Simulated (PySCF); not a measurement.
Q: What does the PBE0-D3(BJ)/def2-SVP structure of `[SiH3]N([SiH3])[B@H-]1OC=CC=[O+]1` look like in three dimensions?

A: 
```xyz
19
C3H10BNO2Si2 angstrom
Si    -0.8653    0.5167   -1.5024
N     -1.0562   -0.1951    0.0727
Si    -2.6077   -0.6218    0.7642
B      0.0783   -0.4681    1.0003
O      1.1192   -1.3675    0.3146
C      2.0866   -0.8765   -0.3483
C      2.4547    0.4652   -0.2948
C      1.7885    1.2582    0.6369
O      0.8108    0.8470    1.3358
H     -2.1918    0.6117   -2.1783
H     -0.2622    1.8896   -1.4272
H      0.0596   -0.2935   -2.3625
H     -2.8864    0.1461    2.0168
H     -2.6832   -2.0780    1.0941
H     -3.6771   -0.3028   -0.2316
H     -0.2393   -0.9920    2.0495
H      2.6560   -1.5954   -0.9555
H      3.2891    0.8503   -0.8770
H      2.1125    2.2903    0.8362
```

Any rigid rotation of these coordinates is as good. Atoms count from 1 in this order. B4 (four-coordinate boron) is distorted tetrahedral (angles from 105.9° to 114.7°). The 6-membered ring B4–O5–C6–C7–C8–O9 has internal angles of 105.9° to 123.6°; it is puckered, 0.11 Å rms from its mean plane, widest ring torsion 29°. N2 (nitrogen bridging silicon atoms) is planar (angles 123.7°, 123.7° and 112.6°, sum 360.0°, 0.02 Å off the plane of its three neighbours). Si1 (SiH3 silicon) is distorted tetrahedral (angles from 106.0° to 111.9°).

Bonds between heavy atoms (Å): Si1–N2 1.739, N2–Si3 1.751, N2–B4 1.491, B4–O5 1.537, O5–C6 1.271, C6=C7 1.392, C7–C8 1.393, C8=O9 1.270, B4–O9 1.542.

The calculation used PBE0-D3(BJ)/def2-SVP geometry optimisation, gas phase in PySCF 2.14.0.

Point group: near Cs, missed by 0.16 Å at most; the miss may be what the optimiser left on a soft mode. No PBE0-D3(BJ)/def2-SVP frequencies stand behind this structure, so it isn't proved a minimum. The numbers are those of one conformer (Si1–N2–B4–O5 -57°, N2–B4–O5–C6 90°, B4–O5–C6–C7 14°, C6–C7–C8–O9 -6°, N2–B4–O9–C8 -90°).

Time: 7.4 min; peak memory 0.92 GiB. Hardware: an Intel Xeon at 2.50 GHz with one thread, on a shared host. This is the geometry optimisation.
